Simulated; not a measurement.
N2+, configuration [He] 2s2 2p0.75 3d0.25 (fractional occupations, a model configuration). Method: non-relativistic Kohn-Sham, SCAN, spin-polarised, spherical densities, point nucleus; open shells are filled with parallel spins first; meta-GGA in the generalised Kohn-Sham scheme; computed with a radial shooting solver on a logarithmic mesh with Libxc functionals.

Unscreened Slater integrals over Kohn-Sham orbitals (eV). They are taken over the spin-up orbitals.

integral       value
F0(3d,3d)     6.3778
F2(3d,3d)     3.2486
F4(3d,3d)     2.0929
F0(3d,2p)     8.3315
F2(3d,2p)     1.6913
G1(3d,2p)     1.2305
G3(3d,2p)    0.69726
F0(3d,2s)     8.3342
G2(3d,2s)    0.90843
F0(3d,1s)     8.4544
G2(3d,1s)  0.0062751
F0(2p,2p)     22.337
F2(2p,2p)     10.453
F0(2p,2s)     21.765
G1(2p,2s)     13.318
F0(2p,1s)     31.110
G1(2p,1s)     3.7976
F0(2s,2s)     21.422
F0(2s,1s)     30.041
G0(2s,1s)     2.4248
F0(1s,1s)     111.98

Derived for the open shells (J is the average intra-shell exchange parameter used in DFT+U). 2p: J = F2/5 = 2.091 eV. 3d: Racah B = F2/49 - 5 F4/441 = 0.04257 eV, C = 35 F4/441 = 0.1661 eV, C/B = 3.90, F4/F2 = 0.644, J = (F2 + F4)/14 = 0.3815 eV.

Timing: the calculation behind this took 0.78 s of wall time on one thread (processor not recorded).
